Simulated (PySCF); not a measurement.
Species: C₃H₃BN₂.
Numbering: `[CH3:1][B:2]([C:3]#[N:4])[C:5]#[N:6]` (hydrogens: H7, H8, H9 on C1)

Level of theory: PySCF, PBE0-D3(BJ)/def2-SVP geometry optimisation, gas phase.

(1) List the bond lengths and angles at this level.

## Answers

(1) 
| bond | length (Å) |
| --- | --- |
| C1–B2 | 1.551 |
| B2–C3, B2–C5 | 1.541 |
| C3≡N4, C5≡N6 | 1.161 |
| C1–H7, C1–H8 | 1.100 |
| C1–H9 | 1.106 |

Bonds in one row agree within 0.01 Å and their mean is given. A selection of angles:
| angle | degrees |
| --- | --- |
| B2–C1–H7 | 109.9 |
| B2–C1–H8 | 114.4 |
| B2–C1–H9 | 108.0 |
| H7–C1–H8 | 110.1 |
| H7–C1–H9 | 104.8 |
| C1–B2–C3 | 122.5 |
| C1–B2–C5 | 120.6 |
| C3–B2–C5 | 116.8 |
| B2–C3–N4 | 178.4 |
| B2–C5–N6 | 178.5 |

B2 (three-coordinate boron) is planar (angles 122.5°, 120.6° and 116.8°, sum 360.0°, 0.00 Å off the plane of its three neighbours). The 6 heavy atoms lie in one plane (0.002 Å rms).

Point group: near Cs, missed by 0.15 Å at most; the miss may be what the optimiser left on a soft mode. Whether it is a minimum is left open (no frequencies).

Time and hardware: the PBE0-D3(BJ)/def2-SVP geometry optimisation behind this (9 atoms in its input) took 21 s of wall time on one thread of Arm Neoverse V1, with a peak memory of 0.4 GiB. The host was shared with other jobs.
